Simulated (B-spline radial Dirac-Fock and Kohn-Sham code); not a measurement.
**Satellites and hypersatellites of the K lines of No⁶⁷⁺**

System: No⁶⁷⁺, [Ar] 3d10 4s2 4p5.

Input of the calculation (task.json; shells as n, l, electrons):

```json
{"items": [{
  "Z": 102,
  "q": 67,
  "cfg": [[1, 0, 2], [2, 0, 2], [2, 1, 6], [3, 0, 2], [3, 1, 6], [3, 2, 10], [4, 0, 2], [4, 1, 5]],
  "A": 259,
  "rrms": 5.8989,
  "do": ["binding", "quiet", "double"]
}]}
```

Run with: `python xray_run.py task.json out`

Method: Dirac-Fock (average of configuration) total-energy differences with a finite nucleus, the Breit interaction including its frequency dependence, and self-energy and vacuum-polarisation corrections. Computed with a B-spline atomic structure program. Each two-hole energy is an average over J within one jj subconfiguration, not an observable level; in light atoms, where LS coupling holds, the j-resolved values are not observed lines, and for a K spectator the Kα1 hypersatellite is nearly forbidden. Correlation and solid-state effects are left out.

Lines without a spectator: Kα2 (K-L2) 120971.5 eV, Kβ3 (K-M2) 142180.9 eV. Shifts in eV with one spectator hole (a dash: not computed, or left out as unreliable):

```
spectator hole      Kα2      Kβ3
        K (1s)  +1706.5  +2263.3
    L2 (2p1/2)   +259.7        –
    M2 (3p1/2)        –   +122.9
    M4 (3d3/2)    +6.95        –
    M5 (3d5/2)    +0.06        –
```
